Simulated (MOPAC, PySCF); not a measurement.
Constitutional and geometric isomers with formula C2H6OSi. Isolated molecules, 0 K electronic values unless said otherwise. One relaxed conformer stands for each flexible species; it need not be the lowest. Strings in code marks are SMILES.

Quantity: vertical ionisation energy (energy after one electron is removed minus that of the parent at the parent's geometry), in eV.

Level 1: B3LYP/6-31G* // B3LYP-D3(BJ)/def2-TZVP (PySCF)
Level 2: PBE/6-31G* // B3LYP-D3(BJ)/def2-TZVP (PySCF)
Level 3: minus the HOMO energy of PM3 // B3LYP-D3(BJ)/def2-TZVP (MOPAC)
Level 4: minus the HOMO energy of PM6 // B3LYP-D3(BJ)/def2-TZVP (MOPAC)

```json
[
 {"species": "`O[C@@H]1C[SiH2]1` (H–O–C–Si torsion 142°)", "level 1": "8.85", "level 2": "___", "level 3": "9.23", "level 4": "8.98"},
 {"species": "`O[SiH]1CC1` (H–O–Si–C torsion 31°)", "level 1": "8.80", "level 2": "8.57", "level 3": "8.79", "level 4": "___"},
 {"species": "`CC(O)=[SiH2]` (Si–C–O–H torsion 17°)", "level 1": "7.62", "level 2": "7.57", "level 3": "___", "level 4": "___"},
 {"species": "`C1C[SiH2]O1`", "level 1": "9.92", "level 2": "9.56", "level 3": "9.76", "level 4": "10.55"},
 {"species": "`C=[SiH]CO` (C–Si–C–O torsion -4°, Si–C–O–H torsion -49°)", "level 1": "8.42", "level 2": "8.35", "level 3": "8.59", "level 4": "___"}
]
```

Q: Fill in the missing entries.

A: 
- `O[C@@H]1C[SiH2]1` (H–O–C–Si torsion 142°), level 2: 8.61
- `O[SiH]1CC1` (H–O–Si–C torsion 31°), level 4: 9.01
- `CC(O)=[SiH2]` (Si–C–O–H torsion 17°), level 3: 7.75
- `CC(O)=[SiH2]` (Si–C–O–H torsion 17°), level 4: 7.38
- `C=[SiH]CO` (C–Si–C–O torsion -4°, Si–C–O–H torsion -49°), level 4: 8.27
